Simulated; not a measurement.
Input for 2,2-difluorooxete (C₃H₂F₂O), SMILES C1C(F)(OC=1)F, B3LYP-D3(BJ)/def2-SVP.

Input:
```yaml
crystal:
  periodic: [false, false, false]
  atoms:
    - {symbol: F, position_ang: [-1.14348845, -0.02302214, 1.07134241]}
    - {symbol: C, position_ang: [-0.34578832, -0.04615517, 0.00000000]}
    - {symbol: F, position_ang: [-1.14348844, -0.02302217, -1.07134241]}
    - {symbol: C, position_ang: [0.81258204, -1.01943723, 0.00000002]}
    - {symbol: C, position_ang: [1.59225120, 0.06178491, 0.00000000]}
    - {symbol: O, position_ang: [0.58752647, 1.02335190, -0.00000002]}
    - {symbol: H, position_ang: [0.89926501, -2.08125139, 0.00000003]}
    - {symbol: H, position_ang: [2.62904572, 0.33167997, 0.00000000]}
basis:
  gaussian:
    orbitals: def2-SVP
hamiltonian:
  xc: b3lyp
  dispersion: d3bj
relax: {f_tol: 0.002, max_steps: 200}
```

Log of the run:

```
WARN dft: RAYON_NUM_THREADS=1 ignored (pool sized by the plan → 1); use --threads N
Functional definition: B3LYP
integrals: 0.05 GiB planned
1035 factors; integrals over basis functions are off by at most 2.9e-4 eV
mean field: 0.35 GiB planned
mean field evaluation 1: about -10609.2747 eV, gradient 4.9e1 eV
mean field evaluation 2: about -10607.5397 eV, gradient 5.9e1 eV
mean field evaluation 4: about -10613.9860 eV, gradient 2.1e0 eV
mean field evaluation 8: about -10614.0368 eV, gradient 8.9e-2 eV
mean field evaluation 16: about -10614.0368 eV, gradient 3.2e-5 eV
mean field -10614.03681256 eV, -390.0586584089 hartree, gradient 3.2e-5 eV, S^2 0.000000; 0 other end points of the search recorded, 0 dependent functions left out
the calculation of the forces begins
reference -10614.03697998 eV, -390.0586645615 hartree; 23, 23 occupied and 71, 71 virtual orbitals, 1035 factors
relax step   1: F+E_penalty+E_count = -10614.26392119 eV  Δ(F+E_penalty+E_count) = +0.000e0 eV  max|allowed force component| = 1.148e0 eV/Å  Δτ_max = 0.0000 Å  (28 SCF iters, accepted)
these checks for a lower state are left out or cut short: starts, cluster_reference, orbital_swaps, neighbouring_geometries, increment
integrals: 0.05 GiB planned
1035 factors; integrals over basis functions are off by at most 3.0e-4 eV
mean field: 0.35 GiB planned
mean field -10614.06840650 eV, -390.0598194651 hartree, gradient 1.7e-5 eV, S^2 0.000000; 0 other end points of the search recorded, 0 dependent functions left out
the calculation of the forces begins
reference -10614.06857461 eV, -390.0598256429 hartree; 23, 23 occupied and 71, 71 virtual orbitals, 1035 factors
relax step   2: F+E_penalty+E_count = -10614.29505265 eV  Δ(F+E_penalty+E_count) = -3.113e-2 eV  max|allowed force component| = 3.930e-1 eV/Å  Δτ_max = 0.0266 Å  (31 SCF iters, accepted)
these checks for a lower state are left out or cut short: starts, cluster_reference, orbital_swaps, neighbouring_geometries, increment
integrals: 0.05 GiB planned
1035 factors; integrals over basis functions are off by at most 3.1e-4 eV
mean field: 0.35 GiB planned
mean field evaluation 32: about -10614.0729 eV, gradient 1.7e-5 eV
mean field -10614.07286885 eV, -390.0599834533 hartree, gradient 1.7e-5 eV, S^2 0.000000; 0 other end points of the search recorded, 0 dependent functions left out
the calculation of the forces begins
reference -10614.07303705 eV, -390.0599896347 hartree; 23, 23 occupied and 71, 71 virtual orbitals, 1035 factors
relax step   3: F+E_penalty+E_count = -10614.29946478 eV  Δ(F+E_penalty+E_count) = -4.412e-3 eV  max|allowed force component| = 1.893e-1 eV/Å  Δτ_max = 0.0077 Å  (32 SCF iters, accepted)
these checks for a lower state are left out or cut short: starts, cluster_reference, orbital_swaps, neighbouring_geometries, increment
integrals: 0.05 GiB planned
1035 factors; integrals over basis functions are off by at most 3.1e-4 eV
mean field: 0.35 GiB planned
mean field -10614.07086501 eV, -390.0599098136 hartree, gradient 1.7e-5 eV, S^2 0.000000; 0 other end points of the search recorded, 0 dependent functions left out
the calculation of the forces begins
reference -10614.07103295 eV, -390.0599159850 hartree; 23, 23 occupied and 71, 71 virtual orbitals, 1035 factors
relax step   4: F+E_penalty+E_count = -10614.29779350 eV  Δ(F+E_penalty+E_count) = +1.671e-3 eV  max|allowed force component| = 3.292e-1 eV/Å  Δτ_max = 0.0087 Å  (32 SCF iters, rejected (line search))
these checks for a lower state are left out or cut short: starts, cluster_reference, orbital_swaps, neighbouring_geometries, increment
integrals: 0.05 GiB planned
1035 factors; integrals over basis functions are off by at most 3.1e-4 eV
mean field: 0.35 GiB planned
mean field -10614.07349358 eV, -390.0600064118 hartree, gradient 1.7e-5 eV, S^2 0.000000; 0 other end points of the search recorded, 0 dependent functions left out
the calculation of the forces begins
reference -10614.07366165 eV, -390.0600125882 hartree; 23, 23 occupied and 71, 71 virtual orbitals, 1035 factors
relax step   5: F+E_penalty+E_count = -10614.30019345 eV  Δ(F+E_penalty+E_count) = -7.287e-4 eV  max|allowed force component| = 2.550e-2 eV/Å  Δτ_max = 0.0039 Å  (33 SCF iters, accepted)
these checks for a lower state are left out or cut short: starts, cluster_reference, orbital_swaps, neighbouring_geometries, increment
integrals: 0.05 GiB planned
1035 factors; integrals over basis functions are off by at most 3.0e-4 eV
mean field: 0.35 GiB planned
mean field -10614.07350451 eV, -390.0600068134 hartree, gradient 1.8e-5 eV, S^2 0.000000; 0 other end points of the search recorded, 0 dependent functions left out
the calculation of the forces begins
reference -10614.07367257 eV, -390.0600129893 hartree; 23, 23 occupied and 71, 71 virtual orbitals, 1035 factors
relax step   6: F+E_penalty+E_count = -10614.30021327 eV  Δ(F+E_penalty+E_count) = -1.981e-5 eV  max|allowed force component| = 2.753e-2 eV/Å  Δτ_max = 0.0012 Å  (25 SCF iters, accepted)
these checks for a lower state are left out or cut short: starts, cluster_reference, orbital_swaps, neighbouring_geometries, increment
integrals: 0.05 GiB planned
1035 factors; integrals over basis functions are off by at most 3.0e-4 eV
mean field: 0.35 GiB planned
mean field -10614.07352848 eV, -390.0600076942 hartree, gradient 5.0e-5 eV, S^2 0.000000; 0 other end points of the search recorded, 0 dependent functions left out
the calculation of the forces begins
reference -10614.07369653 eV, -390.0600138698 hartree; 23, 23 occupied and 71, 71 virtual orbitals, 1035 factors
relax step   7: F+E_penalty+E_count = -10614.30023326 eV  Δ(F+E_penalty+E_count) = -1.999e-5 eV  max|allowed force component| = 1.852e-3 eV/Å  Δτ_max = 0.0007 Å  (21 SCF iters, accepted)
integrals: 0.05 GiB planned
1035 factors; integrals over basis functions are off by at most 3.0e-4 eV
mean field: 0.35 GiB planned
mean field evaluation 64: about -10607.4349 eV, gradient 6.0e1 eV
mean field -10614.07352848 eV, -390.0600076942 hartree, gradient 5.0e-5 eV, S^2 0.000000; 1 other end points of the search recorded, 0 dependent functions left out
the calculation of the forces begins
reference -10614.07369653 eV, -390.0600138698 hartree; 23, 23 occupied and 71, 71 virtual orbitals, 1035 factors
Total energy: -10614.30040131 eV, -390.0683451168 hartree
Atom 0 at    -1.140036    -0.009979     1.076731 Å, force    -0.000027     0.000029     0.000557 eV/Å
Atom 1 at    -0.355408    -0.056406    -0.000000 Å, force     0.001852    -0.001493     0.000000 eV/Å
Atom 2 at    -1.140036    -0.009979    -1.076731 Å, force    -0.000027     0.000029    -0.000557 eV/Å
Atom 3 at     0.806809    -1.031524     0.000000 Å, force    -0.000506     0.001166     0.000000 eV/Å
Atom 4 at     1.579898     0.060643     0.000000 Å, force    -0.001489     0.001086     0.000000 eV/Å
Atom 5 at     0.587060     1.040615    -0.000000 Å, force     0.001274    -0.000586     0.000000 eV/Å
Atom 6 at     0.916131    -2.110953     0.000000 Å, force    -0.000552    -0.000273    -0.000000 eV/Å
Atom 7 at     2.633487     0.341511    -0.000000 Å, force    -0.000526     0.000042    -0.000000 eV/Å
Dipole moment:     0.443978    -0.300101     0.000000 e Å
```

The calculation finished and met its thresholds.

Cost: roughly 30 core-seconds.
